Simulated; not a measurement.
Reaction (ligand exchange at the As–C bond): `OCC[AsH2]` + `S[S][GeH3]` → `[GeH3][S]S[AsH2]` + `CCO`

Computed with an electronic-structure code on PBE0-D4/def2-TZVP structures; ΔE is electronic, products minus reactants. CBS: MP2 limit from def2 TZ/QZ plus the TZ coupled-cluster correction, frozen cores. DFT in def2-TZVPP. For As, Ge outer-core shells are correlated without core-valence functions, which leaves a few kJ/mol of doubt a bond. Scalar relativity is left out up to krypton. One conformer a species, not always the lowest.

`OCC[AsH2]`:

```xyz
11

O    -0.029    1.122    1.169
C     0.571   -0.079    0.734
C    -0.430   -0.852   -0.090
As   -1.007   -0.024   -1.791
H     0.626    1.640    1.641
H     0.875   -0.690    1.598
H     1.470    0.121    0.134
H    -1.336   -1.029    0.497
H    -0.018   -1.830   -0.350
H     0.409    0.234   -2.300
H    -1.130    1.388   -1.242
```

`S[S][GeH3]`:

Z-matrix (Å, degrees):
```
Ge
S 1 2.234
H 1 1.534 2 109.0
H 1 1.536 2 108.7 3 120.6
H 1 1.537 2 106.1 3 -120.0
S 2 2.058 1 99.3 3 -57.9
H 6 1.347 2 98.3 1 -89.0
```

`[GeH3][S]S[AsH2]`:

Cartesian coordinates in Å:
```
Ge 1.792 -0.358 -0.711
S 0.376 1.341 -1.018
S -0.576 1.291 0.807
As -2.204 -0.217 0.417
H 0.966 -1.624 -0.438
H 2.601 -0.495 -2.010
H 2.700 -0.040 0.484
H -2.283 -0.649 1.878
H -3.372 0.750 0.593
```

`CCO`:

Cartesian coordinates in Å:
```
C 0.593 0.586 0.373
C -0.247 -0.234 -0.582
O -0.770 -1.404 0.013
H 1.021 1.454 -0.134
H 1.409 -0.015 0.780
H -0.009 0.955 1.209
H 0.362 -0.581 -1.420
H -1.053 0.383 -1.003
H -1.307 -1.144 0.766
```

(1) Is it downhill or uphill in electronic energy at CCSD(T)/CBS, and by how much? (Estimate.)

(2) What do these levels give: BHLYP-D4, PBE, r2SCAN, r2SCANh, MP2/def2-SVP, SCS-MP2/def2-QZVPP? (Estimate.)

Largest T1 diagnostic among the species: 0.013.

Answers

(1) The calculation gave: Downhill: ΔE = -13.4 kcal/mol.

(2) Computed: BHLYP-D4 -15.1, PBE -15.5, r2SCAN -14.8, r2SCANh -14.6, MP2/def2-SVP -12.2, SCS-MP2/def2-QZVPP -13.3 kcal/mol.

At CCSD(T), def2-SVP lies +1.4 kcal/mol from the extrapolated value and def2-TZVPP +1.2 kcal/mol. From BLYP to BHLYP (50 % exact exchange), in def2-TZVPP and without D4, ΔE moves by +1.9 kcal/mol. The D4 term adds −0.7 kcal/mol with B3LYP and −0.4 kcal/mol with PBE0; it sums over pairs of atoms, weighted by their polarisabilities, and B3LYP, whose exchange is more repulsive, gets the larger term.

B3LYP here is the variant with VWN-RPA as its local correlation; programs differ in this.

Wall times of runs on species here (7 to 11 atoms): PBE0-D4/def2-TZVPP single point (4 runs), 2.2 to 11 s each; BHLYP-D4/def2-TZVPP single point (4 runs), 2.3 to 11 s each; CCSD(T)/def2-SVP single point (4 runs), 2 to 11 s each; PBE0-D4/def2-TZVP relaxation (4 runs), 14 s to 2.2 min each; CCSD(T)/def2-TZVPP single point (4 runs), 30 s to 3 min each; PBE0-D4/def2-TZVP vibrational analysis (4 runs), 63 s to 3.4 min each. They ran on 2 to 4 threads of Intel Xeon at 2.5 GHz or virtual AMD Turin (where recorded). Some hosts were shared, and the program was a development build.
